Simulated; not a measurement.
C₅H₄N (SMILES [c-]1cccnc1), charge -1, singlet, geometry from GFN2-xTB (a gas-phase anion, which may not be bound at this level).

Here is a job for the program.
Input:
```yaml
crystal:
  periodic: [false, false, false]
  atoms:
    - {symbol: N, position_ang: [-0.01597523, -0.02962172, 1.38373483]}
    - {symbol: C, position_ang: [0.01557545, -0.06582818, -1.36989980]}
    - {symbol: C, position_ang: [-0.00521036, 1.10543325, 0.69612625]}
    - {symbol: C, position_ang: [-0.01054599, -1.15662589, 0.66382466]}
    - {symbol: C, position_ang: [0.00511221, -1.33380566, -0.73772362]}
    - {symbol: C, position_ang: [0.01077742, 1.14303371, -0.68694833]}
    - {symbol: H, position_ang: [0.02830252, -0.02508551, -2.46852276]}
    - {symbol: H, position_ang: [-0.00972220, 2.02524692, 1.29071120]}
    - {symbol: H, position_ang: [-0.02017221, -2.05150868, 1.30507188]}
    - {symbol: H, position_ang: [0.01916619, 2.10545597, -1.20567905]}
basis:
  gaussian:
    orbitals: STO-3G
hamiltonian:
  xc: {name: SVWN5}
total_charge: -1
```

Task: What does this run give for the total energy, number of basis functions?

Result: 
The total energy comes out as -242.182560 Ha and the number of basis functions is 34.

A gas-phase anion may not be bound at this level; its values then depend on the basis.
